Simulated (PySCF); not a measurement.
CaCl$_{2}$, charge +1, doublet, geometry from GFN2-xTB (such geometries of metal compounds can be far from the true shape) (a state made from the parent by changing its charge; the spin is typed, not shown lowest); B3LYP/6-31G, TDA run with PySCF.

Starting point, a job that works:

Here is a job for PySCF.
```python
from pyscf import gto, scf, dft, tdscf

mol = gto.M(
    atom='''
Ca    0.721741   -0.855019    0.543995
Cl    0.570222    0.732064   -1.279703
Cl   -1.419329    0.273841    0.639709
''',
    basis='6-31g',
    charge=1,
    spin=1,
    verbose=4,
)

mf = dft.UKS(mol)
mf.xc = 'b3lyp'
mf.kernel()
td = mf.TDA()
td.nstates = 5
td.kernel()
td.analyze()
```

It converges to -1597.67278 Eh.

Edit:
```diff
 td = mf.TDA()
-td.nstates = 5
+td.nstate = 5
 td.kernel()
```

Question: Predict the outcome of the edited job.

Answer: td.nstate is no attribute, so the default of three states ran. The run ends without an error and gives excitation energies of 1.04, 1.61, 1.81 eV, where the correct input gives 1.04, 1.61, 1.81, 2.23, 3.73 eV.

Edit:
```diff
 td.nstates = 5
+td.max_cycle = 1
 td.kernel()
```

Question: What happens when this is run?

Answer: td.max_cycle is too small. The run doesn't converge: `TD-SCF states [0, 1, 2, 3, 4] not converged.`.

Edit:
```diff
 mf.kernel()
-td = mf.TDA()
+td = mf.TDDFT_TDA()
 td.nstates = 5
```

Question: What does the program do after this edit?

Answer: The class name is misspelt. The run stops with an error: `AttributeError: 'UKS' object has no attribute 'TDDFT_TDA'`.
